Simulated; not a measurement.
Task: Name a neutral molecule of Al, C, O and H with HOMO–LUMO gap (B3LYP/def2-TZVPP) between 6.70 and 7.00 eV and HOMO energy (PBE/def2-TZVPP) between -7.05 and -6.75 eV (PBE0-D4/def2-TZVP geometry).

Result: `C=[CH][Al]([OH])[OH]` (6.80 eV, -6.95 eV). Other molecules can fit too; these were computed, each in one conformer that needn't be the lowest.

B3LYP here is the variant with VWN-RPA as its local correlation; programs differ in this.

Wall times of runs on this molecule (10 atoms): PBE0-D4/def2-TZVPP single point, 2.5 s; PBE0-D4/def2-TZVP relaxation, 22 s. They ran on 4 threads of Arm Neoverse V1. The hosts were shared with other jobs. The program was a development build.
